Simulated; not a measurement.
`BCO[SiH3]` + `BNC` → `BN(B)C` + `CO[SiH3]`  (ligand exchange at a B–C bond)

Calculated with an electronic-structure code (gas phase, PBE0-D4/def2-TZVP geometries, no zero-point term in ΔE). CCSD(T)/CBS is the MP2 limit (def2-TZVPP, def2-QZVPP) plus CCSD(T) − MP2 in def2-TZVPP, frozen cores. This one scheme is used for every species. Functionals use def2-TZVPP. B3LYP here is the variant with VWN-RPA as its local correlation; programs differ in this. One conformer a species, not always the lowest.

CCSD(T)/CBS gives -98.3 kJ/mol.

(1) Another level gave -86.7 kJ/mol. Which?
A. B3LYP/def2-TZVPP
B. RPA@PBE/def2-TZVPP
C. BHLYP/def2-TZVPP
D. LDA (SPW92)/def2-TZVPP

Largest T1 diagnostic among the species: 0.012.

Answers

(1) D. LDA (SPW92) -86.7, B3LYP -92.1, RPA@PBE/def2-TZVPP -101.3, BHLYP -96.6 kJ/mol.

From BLYP to BHLYP (50 % exact exchange), in def2-TZVPP and without D4, ΔE moves by −7.7 kJ/mol. At CCSD(T), def2-SVP lies −4.1 kJ/mol from the extrapolated value and def2-TZVPP −0.6 kJ/mol.

CCSD(T)/CBS has its own doubt, a few kJ/mol and more with outer-core shells, so smaller differences from it don't rank the levels.

Wall times of runs on species here (9 to 11 atoms): CCSD(T)/def2-SVP single point (4 runs), 0.6 to 3.4 s each; PBE0-D4/def2-TZVP vibrational analysis (4 runs), 28 s to 2.1 min each. They ran on 2 to 4 threads of various AMD EPYC, Arm Neoverse and Intel Xeon processors (where recorded). Some hosts were shared with other jobs. The program was a development build.
